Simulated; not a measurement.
Frontier orbitals of C2H9NSSi (`NCC([SiH3])S`).

```xyz
14

N    -0.442   -0.660    1.477
C     0.696   -0.878    0.603
C     0.449   -0.201   -0.736
Si   -0.012    1.624   -0.546
S    -0.813   -1.044   -1.741
H    -1.235   -1.202    1.153
H    -0.241   -0.958    2.422
H     1.572   -0.410    1.064
H     0.939   -1.939    0.440
H     1.354   -0.258   -1.349
H     0.261    2.309   -1.838
H    -1.452    1.786   -0.227
H     0.820    2.257    0.513
H    -1.896   -0.427   -1.237
```

Charge 0, multiplicity 1. All single points use the PBE0-D4/def2-TZVP geometry. It is one conformer, not always the lowest. Basis def2-TZVPP.

```
functional  HOMO (eV)  LUMO (eV)  gap (eV)
       PBE      -5.61      -0.71      4.90
    B97M-V      -6.03      -0.55      5.48
      PBE0      -6.87       0.20      7.07
   r2SCANh      -6.34      -0.06      6.28
   LC-ωPBE      -9.60       2.40     12.00
   ωB97M-V      -9.11       1.92     11.03
```

A quarter of exact exchange (PBE0) shifts PBE's HOMO by −1.26 eV and its LUMO by +0.91 eV; full exchange at long range (ωB97M-V) shifts them by −3.50 and +2.63 eV. The gap opens from 4.91 to 11.03 eV, since occupied levels lose self-interaction and empty ones feel all the electrons. A positive LUMO is unbound and depends on the basis.

LC-ωPBE has ω = 0.4 bohr⁻¹.

Wall times of runs on this molecule (14 atoms): LC-wPBE/def2-TZVPP single point, 2.6 s; PBE0-D4/def2-TZVPP single point, 4.5 s; B97M-V/def2-TZVPP single point, 8 s; wB97M-V/def2-TZVPP single point, 10 s; PBE0-D4/def2-TZVP relaxation, 62 s; PBE0-D4/def2-TZVP vibrational analysis, 4.2 min. They ran on 4 threads of Intel Xeon Platinum 8488C. The hosts were shared with other jobs. The program was a development build.
